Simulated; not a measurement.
C4H14Al2, singlet, geometry from GFN2-xTB (such geometries of metal compounds can be far from the true shape); R2SCAN/STO-3G.

The program was given this input:
Input:
```yaml
crystal:
  periodic: [false, false, false]
  atoms:
    - {symbol: Al, position_ang: [1.36068379, -0.00874425, 0.08239344]}
    - {symbol: Al, position_ang: [-1.36167762, 0.00791567, -0.08425422]}
    - {symbol: H, position_ang: [0.00661748, 1.18780302, -0.00765991]}
    - {symbol: C, position_ang: [2.19472768, -0.02086470, 1.88365853]}
    - {symbol: H, position_ang: [1.90189814, -0.90029766, 2.46978552]}
    - {symbol: H, position_ang: [1.91019012, 0.85382829, 2.48063812]}
    - {symbol: H, position_ang: [3.28987636, -0.02567624, 1.83810465]}
    - {symbol: C, position_ang: [2.12419662, -0.00330748, -1.74790725]}
    - {symbol: H, position_ang: [2.73829243, -0.87229556, -2.00601736]}
    - {symbol: H, position_ang: [2.71856573, 0.88111670, -2.00052324]}
    - {symbol: H, position_ang: [1.26849300, -0.01021766, -2.43879073]}
    - {symbol: H, position_ang: [-0.00718686, -1.18830093, 0.00122638]}
    - {symbol: C, position_ang: [-2.11584703, 0.03358452, 1.74970375]}
    - {symbol: H, position_ang: [-2.73232241, -0.83057098, 2.01819569]}
    - {symbol: H, position_ang: [-2.70440477, 0.92264563, 1.99943210]}
    - {symbol: H, position_ang: [-1.25575621, 0.02762513, 2.43519371]}
    - {symbol: C, position_ang: [-2.20209636, -0.00871587, -1.88245068]}
    - {symbol: H, position_ang: [-1.93195572, -0.90282293, -2.45716230]}
    - {symbol: H, position_ang: [-1.89838133, 0.85062038, -2.49214396]}
    - {symbol: H, position_ang: [-3.29689191, 0.01313537, -1.83411484]}
basis:
  gaussian:
    orbitals: STO-3G
    point_charges:
      - {charge: 0.5, position_ang: [2.0830, -3.3108, -5.5292]}
hamiltonian:
  xc: r2scan
```

Problem. What does the program print? Leave out banner, timings and long lists.

Solution. 
```
Functional definition: r2SCAN
656 factors; integrals over basis functions are off by at most 7.3e-5 eV
mean field evaluation 1: about -17355.4553 eV, gradient 3.1e1 eV
mean field evaluation 2: about -17355.7535 eV, gradient 2.9e1 eV
mean field evaluation 4: about -17358.3606 eV, gradient 3.2e-1 eV
mean field evaluation 8: about -17358.1957 eV, gradient 4.8e-2 eV
mean field -17358.19571744 eV, -637.9019268082 hartree, gradient 1.8e-5 eV, S^2 0.000000; 0 other end points of the search recorded, 0 dependent functions left out
reference -17358.19572671 eV, -637.9019271489 hartree; 32, 32 occupied and 20, 20 virtual orbitals, 656 factors
Total energy: -17358.19572671 eV, -637.9019271489 hartree
```
